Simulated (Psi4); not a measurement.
tungsten atom (W), quintet (core potentials on W).

Input for Psi4:
```
memory 2 GB

molecule mol {
0 5
  W     0.000000    0.000000    0.000000
}

set basis def2-svpd
set reference uks

energy('cam-b3lyp')
print_variables()
```

Task: What number of basis functions does CAM-B3LYP/def2-SVPD run with Psi4 1.11 give?

Result: 35

Task: What is the computed total energy (CAM-B3LYP/def2-SVPD)?

Result: -66.862544 Ha

These values belong to the state on which the SCF converged, which isn't shown to be the lowest.
